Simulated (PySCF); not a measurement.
One formula, C7H9N, several structures.

PySCF, CAM-B3LYP/def2-SVPD, density fitting, gas phase; each molecule at its own PBE0-D3(BJ)/def2-SVP geometry, one conformer. Singlet excitations by full TDDFT with frozen cores, triplets by Tamm–Dancoff TDDFT and ionisation energies by ΔSCF, from the lowest of the holes tried. 

Torsions of the conformers computed, which needn't be the lowest (atom-mapped SMILES):
- `[CH2:1]=[C:2]([CH3:3])[n:4]1[cH:5][cH:6][cH:7][cH:8]1`: C1–C2–N4–C5 -178°
- `[CH3:1][c:2]1[cH:3][cH:4][c:5]([NH2:6])[cH:7][cH:8]1`: H–N6–C5–C4 23°, H–N6–C5–C4 159°
- `[CH3:1][c:2]1[cH:3][cH:4][cH:5][c:6]([NH2:7])[cH:8]1`: H–N7–C6–C5 -23°, H–N7–C6–C5 -160°
- `[NH2:1][CH2:2][c:3]1[cH:4][cH:5][cH:6][cH:7][cH:8]1`: N1–C2–C3–C4 -88°, H–N1–C2–C3 58°, H–N1–C2–C3 -57°
- `[CH3:1][c:2]1[cH:3][cH:4][cH:5][cH:6][c:7]1[NH2:8]`: H–N8–C7–C6 155°, H–N8–C7–C6 19°

Reference: `C=C(C)n1cccc1`, with HOMO energy -7.49 eV, LUMO energy 0.56 eV, lowest singlet excitation 5.20 eV, lowest triplet excitation 3.65 eV, mean polarisability 91.0 au, dipole moment 1.37 D and vertical ionisation energy 8.18 eV.

Changes against it:

```csv
molecule,Δ electronic energy (kcal/mol),Δ HOMO energy (eV),Δ LUMO energy (eV),Δ lowest singlet excitation (eV),Δ lowest triplet excitation (eV),Δ mean polarisability (au),Δ dipole moment (D),Δ vertical ionisation energy (eV)
Cc1cccc(N)c1,-26.5,+0.45,+0.45,-0.33,+0.21,+0.9,+0.10,-0.46
Cc1ccccc1N,-26.8,+0.44,+0.52,-0.26,+0.21,+0.2,+0.33,-0.46
CC(C)=C1C[C@@H]1C#N,+29.8,-1.21,+0.20,+1.51,+0.54,-2.6,+3.26,+1.16
```

Rows whose labels were lost:

| row | Δ electronic energy (kcal/mol) | Δ HOMO energy (eV) | Δ LUMO energy (eV) | Δ lowest singlet excitation (eV) | Δ lowest triplet excitation (eV) | Δ mean polarisability (au) | Δ dipole moment (D) | Δ vertical ionisation energy (eV) |
| --- | --- | --- | --- | --- | --- | --- | --- | --- |
| P | -17.7 | -0.65 | +0.14 | +0.18 | +0.40 | -1.8 | -0.06 | +0.67 |
| Q | -25.8 | +0.58 | +0.39 | -0.46 | +0.15 | +1.3 | +0.01 | -0.59 |

Task: Which row belongs to which of `Cc1ccc(N)cc1` and `NCc1ccccc1`?

Result: P = `NCc1ccccc1` and Q = `Cc1ccc(N)cc1`. P and Q are told apart most clearly by the vertical ionisation energy (+0.67 against -0.59 eV); Q comes close to the labelled row of `Cc1cccc(N)c1` in every column.

Task: Which row has the smallest HOMO–LUMO gap and which the largest, and does the HOMO or the LUMO shift more there?

Result: Smallest, counted from the reference: Q, -0.19 eV (HOMO +0.58, LUMO +0.39), the larger shift being that of the HOMO. Largest: `CC(C)=C1C[C@@H]1C#N`, +1.41 eV (HOMO -1.21, LUMO +0.20), the larger shift being that of the HOMO.

Time and hardware: 6 timed runs behind this (TDDFT CAM-B3LYP/def2-SVPD; inputs of 17 atoms) took 96 s to 4.7 min of wall time each (median 2.7 min), on one thread of Arm Neoverse V2 (where recorded). Some hosts were shared with other jobs, which can slow a run.
